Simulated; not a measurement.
Born–Oppenheimer molecular dynamics of C2H12BNSi2 (18 atoms, charge 0, multiplicity 1). It goes on from the last frame of an earlier run, with new velocities.

Method: RKS PBE-D4/STO-3G.

```yaml
ensemble: NVE (velocity Verlet)
time_step: 0.25 fs
steps_asked: 228
starting_velocities_drawn_for: 400 K
seed: 486393
```

Frames 2.5 fs apart, positions in Å.

Velocities at 25.0 fs (Å/ps):

```
B -1.68 -3.75 -1.24
C -0.54 -2.26 -2.16
Si 1.30 4.66 0.48
Si 0.10 -2.94 1.27
N -1.94 1.83 -1.81
C 1.71 0.07 7.30
H 5.41 -0.90 1.43
H -4.65 -6.56 -22.45
H -15.04 26.59 5.20
H -24.43 4.43 -9.23
H -24.00 -23.56 4.57
H -5.29 -18.55 18.08
H -9.25 -6.12 8.61
H 1.35 14.31 -13.56
H 37.76 -16.23 1.94
H 5.28 37.53 -34.94
H 14.14 -6.41 9.45
H 10.57 -11.74 -40.65
```

```xyz
18
Properties=species:S:1:pos:R:3 time_fs=25.0 energy_less_start_eV=0.129 T=337
B 0.390 -0.909 -1.866
C 0.644 -1.097 -0.368
Si 2.590 -0.863 -0.108
Si -0.028 0.299 0.643
N -1.799 0.249 0.397
C -2.504 1.465 0.942
H 0.573 0.203 -2.272
H -0.022 -1.756 -2.608
H 0.379 -2.054 0.132
H 3.119 -0.043 -1.184
H 3.244 -2.174 -0.074
H 2.918 -0.041 1.002
H 0.484 1.645 0.194
H 0.210 0.177 2.124
H -1.936 0.361 -0.641
H -2.122 2.423 0.391
H -2.156 1.571 2.021
H -3.655 1.471 0.763
18
Properties=species:S:1:pos:R:3 time_fs=27.5 energy_less_start_eV=0.257 T=276
B 0.385 -0.918 -1.870
C 0.647 -1.103 -0.372
Si 2.592 -0.852 -0.108
Si -0.028 0.293 0.648
N -1.805 0.253 0.394
C -2.497 1.471 0.957
H 0.585 0.185 -2.274
H -0.023 -1.758 -2.647
H 0.338 -2.001 0.135
H 3.062 -0.040 -1.216
H 3.181 -2.217 -0.061
H 2.904 -0.084 1.078
H 0.464 1.608 0.220
H 0.214 0.210 2.070
H -1.851 0.315 -0.659
H -2.131 2.470 0.345
H -2.156 1.557 2.023
H -3.587 1.431 0.690
18
Properties=species:S:1:pos:R:3 time_fs=30.0 energy_less_start_eV=0.217 T=295
B 0.378 -0.927 -1.875
C 0.659 -1.106 -0.375
Si 2.593 -0.843 -0.110
Si -0.030 0.290 0.652
N -1.810 0.254 0.391
C -2.483 1.488 0.958
H 0.596 0.149 -2.290
H -0.005 -1.733 -2.646
H 0.293 -2.010 0.135
H 3.020 -0.047 -1.254
H 3.116 -2.216 -0.051
H 2.887 -0.133 1.175
H 0.463 1.563 0.242
H 0.227 0.229 2.031
H -1.806 0.275 -0.696
H -2.178 2.415 0.400
H -2.216 1.553 2.011
H -3.513 1.378 0.677
18
Properties=species:S:1:pos:R:3 time_fs=32.5 energy_less_start_eV=0.302 T=255
B 0.373 -0.934 -1.879
C 0.675 -1.108 -0.375
Si 2.591 -0.835 -0.111
Si -0.035 0.288 0.655
N -1.812 0.252 0.387
C -2.462 1.503 0.948
H 0.609 0.123 -2.325
H 0.009 -1.721 -2.632
H 0.270 -2.048 0.114
H 3.002 -0.063 -1.282
H 3.070 -2.188 -0.049
H 2.860 -0.203 1.228
H 0.498 1.558 0.241
H 0.256 0.225 2.065
H -1.815 0.261 -0.695
H -2.206 2.382 0.484
H -2.304 1.559 2.037
H -3.528 1.323 0.711
18
Properties=species:S:1:pos:R:3 time_fs=35.0 energy_less_start_eV=0.101 T=351
B 0.371 -0.937 -1.877
C 0.691 -1.112 -0.372
Si 2.586 -0.828 -0.111
Si -0.041 0.287 0.658
N -1.809 0.247 0.384
C -2.448 1.503 0.936
H 0.623 0.113 -2.373
H -0.001 -1.760 -2.631
H 0.297 -2.061 0.058
H 3.011 -0.081 -1.288
H 3.063 -2.174 -0.058
H 2.827 -0.285 1.221
H 0.557 1.581 0.223
H 0.286 0.202 2.122
H -1.874 0.280 -0.665
H -2.170 2.515 0.498
H -2.390 1.564 2.069
H -3.569 1.297 0.776
18
Properties=species:S:1:pos:R:3 time_fs=37.5 energy_less_start_eV=0.361 T=226
B 0.373 -0.937 -1.873
C 0.705 -1.116 -0.369
Si 2.578 -0.823 -0.112
Si -0.045 0.288 0.663
N -1.804 0.243 0.385
C -2.447 1.500 0.927
H 0.630 0.100 -2.417
H -0.025 -1.816 -2.615
H 0.360 -2.071 -0.005
H 3.048 -0.091 -1.271
H 3.099 -2.185 -0.082
H 2.803 -0.342 1.199
H 0.609 1.579 0.208
H 0.294 0.168 2.129
H -1.965 0.316 -0.663
H -2.131 2.623 0.513
H -2.439 1.558 2.054
H -3.557 1.326 0.834
18
Properties=species:S:1:pos:R:3 time_fs=40.0 energy_less_start_eV=0.075 T=363
B 0.377 -0.937 -1.873
C 0.717 -1.115 -0.369
Si 2.568 -0.821 -0.115
Si -0.047 0.290 0.667
N -1.798 0.242 0.387
C -2.453 1.505 0.920
H 0.624 0.074 -2.445
H -0.043 -1.843 -2.552
H 0.429 -2.123 -0.038
H 3.110 -0.082 -1.237
H 3.157 -2.185 -0.120
H 2.799 -0.347 1.216
H 0.633 1.529 0.208
H 0.274 0.131 2.078
H -2.052 0.344 -0.668
H -2.132 2.564 0.568
H -2.421 1.543 2.015
H -3.529 1.395 0.840
18
Properties=species:S:1:pos:R:3 time_fs=42.5 energy_less_start_eV=0.149 T=328
B 0.383 -0.939 -1.873
C 0.727 -1.111 -0.372
Si 2.558 -0.825 -0.119
Si -0.047 0.292 0.670
N -1.799 0.247 0.388
C -2.460 1.513 0.919
H 0.609 0.048 -2.462
H -0.055 -1.843 -2.459
H 0.499 -2.172 -0.046
H 3.185 -0.050 -1.188
H 3.215 -2.147 -0.165
H 2.809 -0.312 1.252
H 0.642 1.466 0.220
H 0.236 0.091 2.033
H -2.094 0.342 -0.636
H -2.139 2.437 0.614
H -2.344 1.522 2.013
H -3.554 1.476 0.781
18
Properties=species:S:1:pos:R:3 time_fs=45.0 energy_less_start_eV=-0.008 T=404
B 0.392 -0.942 -1.869
C 0.733 -1.109 -0.376
Si 2.552 -0.831 -0.122
Si -0.046 0.292 0.668
N -1.805 0.257 0.387
C -2.473 1.507 0.929
H 0.591 0.042 -2.479
H -0.083 -1.859 -2.386
H 0.565 -2.157 -0.044
H 3.250 -0.002 -1.120
H 3.262 -2.086 -0.210
H 2.820 -0.271 1.248
H 0.663 1.446 0.226
H 0.197 0.048 2.058
H -2.084 0.304 -0.612
H -2.069 2.470 0.570
H -2.256 1.499 2.037
H -3.591 1.548 0.699
18
Properties=species:S:1:pos:R:3 time_fs=47.5 energy_less_start_eV=0.272 T=269
B 0.401 -0.946 -1.861
C 0.738 -1.107 -0.382
Si 2.550 -0.835 -0.124
Si -0.046 0.288 0.664
N -1.816 0.270 0.390
C -2.488 1.498 0.945
H 0.572 0.048 -2.494
H -0.126 -1.899 -2.353
H 0.600 -2.112 -0.026
H 3.285 0.051 -1.035
H 3.307 -2.044 -0.250
H 2.820 -0.247 1.192
H 0.700 1.481 0.228
H 0.158 0.011 2.119
H -2.049 0.244 -0.649
H -1.978 2.538 0.497
H -2.210 1.485 2.038
H -3.574 1.593 0.643
18
Properties=species:S:1:pos:R:3 time_fs=50.0 energy_less_start_eV=0.363 T=224
B 0.406 -0.953 -1.854
C 0.742 -1.099 -0.388
Si 2.552 -0.837 -0.126
Si -0.046 0.282 0.661
N -1.829 0.283 0.391
C -2.492 1.502 0.955
H 0.554 0.044 -2.494
H -0.156 -1.913 -2.341
H 0.586 -2.107 0.019
H 3.282 0.106 -0.955
H 3.350 -2.042 -0.280
H 2.813 -0.239 1.133
H 0.719 1.522 0.244
H 0.115 -0.007 2.138
H -2.001 0.185 -0.683
H -1.958 2.482 0.488
H -2.228 1.488 2.022
H -3.529 1.609 0.635
18
Properties=species:S:1:pos:R:3 time_fs=52.5 energy_less_start_eV=0.237 T=285
B 0.404 -0.965 -1.852
C 0.746 -1.090 -0.391
Si 2.560 -0.839 -0.129
Si -0.046 0.276 0.658
N -1.840 0.292 0.387
C -2.481 1.516 0.954
H 0.541 0.025 -2.478
H -0.156 -1.883 -2.341
H 0.534 -2.106 0.065
H 3.247 0.168 -0.907
H 3.376 -2.057 -0.299
H 2.805 -0.236 1.139
H 0.697 1.529 0.288
H 0.076 -0.001 2.094
H -1.961 0.158 -0.658
H -2.000 2.351 0.544
H -2.296 1.505 2.035
H -3.532 1.600 0.661
```

Of the whole run (57 fs, mean temperature of the second half 308 K): The conserved energy stayed within 0.051 meV per atom of its start (net change -0.0042 meV per atom), so the integration is sound. A run of 0.057 ps of so small a system gives no equilibrium averages. Limits of this set-up: minimal basis.

Time of the run: 9.9 min on 1 thread of Arm Neoverse V2, on a shared host, peak memory 0.092 GiB.
